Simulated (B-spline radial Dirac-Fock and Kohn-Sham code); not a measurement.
Magnetic form factor of the 4f shell of Cm⁴⁷⁺

System: curium as Cm⁴⁷⁺ in the configuration [Kr] 4d10 4f3.

Method: Dirac-Fock densities. Computed with an atomic code on a B-spline grid. ⟨j_K⟩ is the integral of the 4f radial density with the spherical Bessel function j_K(4πsr), s = sin θ/λ.

Hund's rules give S = 3/2, L = 6, J = 9/2 for 4f3, so g = 0.727, and the dipole approximation is F = ⟨j0⟩ + C₂⟨j2⟩ with C₂ = (2 − g)/g = 1.750.

```
s (Å⁻¹)    ⟨j0⟩    ⟨j2⟩    ⟨j4⟩    ⟨j6⟩  F (dipole)
      0  1.0000  0.0000  0.0000  0.0000      1.0000
   0.06  0.9976  0.0010  0.0000  0.0000      0.9993
   0.08  0.9957  0.0017  0.0000  0.0000      0.9987
   0.09  0.9946  0.0022  0.0000  0.0000      0.9984
   0.12  0.9904  0.0038  0.0000  0.0000      0.9971
   0.15  0.9851  0.0060  0.0000  0.0000      0.9955
   0.19  0.9761  0.0095  0.0000  0.0000      0.9928
   0.23  0.9652  0.0138  0.0001  0.0000      0.9894
   0.29  0.9452  0.0217  0.0002  0.0000      0.9831
   0.37  0.9122  0.0345  0.0005  0.0000      0.9725
   0.46  0.8675  0.0515  0.0011  0.0000      0.9576
   0.58  0.7972  0.0775  0.0026  0.0001      0.9327
   0.73  0.6971  0.1125  0.0061  0.0002      0.8940
   0.92  0.5609  0.1559  0.0137  0.0007      0.8338
   1.15  0.3988  0.1990  0.0277  0.0023      0.7470
   1.45  0.2180  0.2294  0.0522  0.0070      0.6195
```

Radial moments of the shell: ⟨r²⟩ = 0.09080, ⟨r⁴⟩ = 0.01300, ⟨r⁶⟩ = 0.002703 in powers of bohr.
